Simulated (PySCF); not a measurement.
A species of formula C4H11As has this rotational fingerprint, computed with PBE0-D3(BJ)/def2-SVP geometry optimisation, gas phase in PySCF:

```
Rotational constants : A = 6163, B = 1489, C = 1273 MHz
Dipole components    : |μa| = 1.18 D, |μb| = 0.07 D, |μc| = 0.01 D
Inertial defect      : -24.38 u·Å²
κ                    : -0.91
```

Problem. Which structure is it? (One computed conformer of each.)
A. `[CH3:1][AsH:2][CH:3]([CH3:4])[CH3:5]` with C1–As2–C3–C4 74°
B. `[CH3:1][CH2:2][C@H:3]([CH3:4])[AsH2:5]` with C1–C2–C3–C4 -63°, C2–C3–As5–H -45° and 47°
C. `[CH3:1][CH2:2][CH2:3][AsH:4][CH3:5]` with C1–C2–C3–As4 64°, C2–C3–As4–C5 179°

Solution. B. It is CC[C@H](C)[AsH2], a near-prolate asymmetric top, point group C1. The candidates at the same level (rigid rotor, commonest isotopes):

| SMILES | A (MHz) | B (MHz) | C (MHz) | μa (D) | μb (D) | μc (D) | Δ (u·Å²) | point group | rotor |
| --- | --- | --- | --- | --- | --- | --- | --- | --- | --- |
| CC[C@H](C)[AsH2] | 6163 | 1489 | 1273 | 1.18 | 0.07 | 0.01 | -24.38 | C1 | near-prolate asymmetric top |
| C[AsH]C(C)C | 4762 | 2166 | 1716 | 0.38 | 0.78 | 0.78 | -45.02 | C1 | asymmetric top |
| CCC[AsH]C | 7111 | 1605 | 1452 | 0.13 | 0.98 | 0.48 | -38.02 | C1 | near-prolate asymmetric top |

`CCC[AsH]C` has A 15 % too high; `C[AsH]C(C)C` has B 45 % too high. No structure here is proved a minimum.

Timing: 3 timed runs behind this (PBE0-D3(BJ)/def2-SVP geometry optimisation; inputs of 16 atoms) needed 35 to 52 s of wall time each, on one thread (processor not recorded).
